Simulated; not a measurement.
Values are calculated unless marked as measured or tabulated.
Fe2+, 24 electrons, occupied as [Ar] 3d4 4s2 (not the ground configuration).

Code: a radial shooting solver on a logarithmic mesh with Libxc functionals. Model: scalar-relativistic Kohn-Sham, PBEsol, spin-polarised, spherical densities, finite nucleus; open shells are filled with parallel spins first; Fermi nuclear charge, rms radius 3.7377 fm.

Energy parts (hartree):
total: -1269.80701
kinetic: 1284.96822
electron-nucleus: -3009.34542
Hartree: 507.98420
exchange-correlation: -53.41401

Orbitals (lengths in bohr, moments of r in powers of bohr; <r^-3> diverges for s and p1/2; r(max) is where P^2 peaks):
[
 {"orbital": "1s up", "occ.": "1", "eigenvalue (hartree)": "-258.1910", "<r^-3>": "-", "r(max)": "0.03829", "<1/r>": "25.96"},
 {"orbital": "1s down", "occ.": "1", "eigenvalue (hartree)": "-258.1908", "<r^-3>": "-", "r(max)": "0.03829", "<1/r>": "25.96"},
 {"orbital": "2s up", "occ.": "1", "eigenvalue (hartree)": "-31.44407", "<r^-3>": "-", "r(max)": "0.2227", "<1/r>": "5.548"},
 {"orbital": "2s down", "occ.": "1", "eigenvalue (hartree)": "-31.35618", "<r^-3>": "-", "r(max)": "0.2225", "<1/r>": "5.559"},
 {"orbital": "2p up", "occ.": "3", "eigenvalue (hartree)": "-26.98814", "<r^-3>": "478.9", "r(max)": "0.1800", "<1/r>": "5.445"},
 {"orbital": "2p down", "occ.": "3", "eigenvalue (hartree)": "-26.92127", "<r^-3>": "480.8", "r(max)": "0.1798", "<1/r>": "5.455"},
 {"orbital": "3s up", "occ.": "1", "eigenvalue (hartree)": "-4.74454", "<r^-3>": "-", "r(max)": "0.6960", "<1/r>": "1.780"},
 {"orbital": "3s down", "occ.": "1", "eigenvalue (hartree)": "-4.55884", "<r^-3>": "-", "r(max)": "0.6972", "<1/r>": "1.769"},
 {"orbital": "3p up", "occ.": "3", "eigenvalue (hartree)": "-3.48290", "<r^-3>": "63.62", "r(max)": "0.7052", "<1/r>": "1.652"},
 {"orbital": "3p down", "occ.": "3", "eigenvalue (hartree)": "-3.30087", "<r^-3>": "62.37", "r(max)": "0.7072", "<1/r>": "1.638"},
 {"orbital": "3d up", "occ.": "4", "eigenvalue (hartree)": "-1.49466", "<r^-3>": "6.188", "r(max)": "0.6766", "<1/r>": "1.365"},
 {"orbital": "3d down", "occ.": "0", "eigenvalue (hartree)": "-1.32106", "<r^-3>": "5.922", "r(max)": "0.6853", "<1/r>": "1.333"},
 {"orbital": "4s up", "occ.": "1", "eigenvalue (hartree)": "-0.92157", "<r^-3>": "-", "r(max)": "2.005", "<1/r>": "0.5838"},
 {"orbital": "4s down", "occ.": "1", "eigenvalue (hartree)": "-0.88262", "<r^-3>": "-", "r(max)": "2.071", "<1/r>": "0.5606"},
 {"orbital": "4p up", "occ.": "0", "eigenvalue (hartree)": "-0.66247", "<r^-3>": "6.675", "r(max)": "2.301", "<1/r>": "0.4973"},
 {"orbital": "4p down", "occ.": "0", "eigenvalue (hartree)": "-0.63767", "<r^-3>": "5.954", "r(max)": "2.381", "<1/r>": "0.4771"},
 {"orbital": "4d up", "occ.": "0", "eigenvalue (hartree)": "-0.33395", "<r^-3>": "0.4646", "r(max)": "3.287", "<1/r>": "0.3415"},
 {"orbital": "4d down", "occ.": "0", "eigenvalue (hartree)": "-0.32500", "<r^-3>": "0.4581", "r(max)": "3.419", "<1/r>": "0.3326"}
]

The highest occupied level is 4s down at -24.017 eV. The configuration is held as typed, so some empty levels lie below it. Spin moment in Bohr magnetons: 4. The spin density at the nucleus is 0.044 e/bohr^3 (1s -0.043, 2s -2.586, 3s 1.401, 4s 1.273). The electron density at the nucleus is 1.52e+04 e/bohr^3 (large components only).

The run behind this needed 0.16 s on one thread (processor not recorded).
